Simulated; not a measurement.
Several starts with the same atoms were relaxed. Al(O)H. Multiplicity 1 throughout.

Method: PBE-D3(BJ)/def2-TZVP, restricted as run.

|  | start | first stationary point | final structure | point group | ΔE (kcal/mol) |
|---|---|---|---|---|---|
| A | bent 120 | minimum | same bonds, linear | C∞v | 0.0 |
| B | linear | minimum | same bonds, linear | C∞v | 0.0 |
| C | bent 150 | minimum | same bonds, linear | C∞v | 0.0 |
| D | bent 90 | minimum | same bonds, linear | C∞v | 0.0 |

ΔE is the electronic energy of the final structure above the lowest one found. Bonds are judged by distance (1.2 times the sum of covalent radii, 1.32 for bridging hydrogen, 1.5 where pieces are held stiffly; atoms across a flat four-ring of two O, N, S or halogen bridges, and doubly bridged s-block atoms, are not joined). A few starts can't show that the lowest structure is among them.
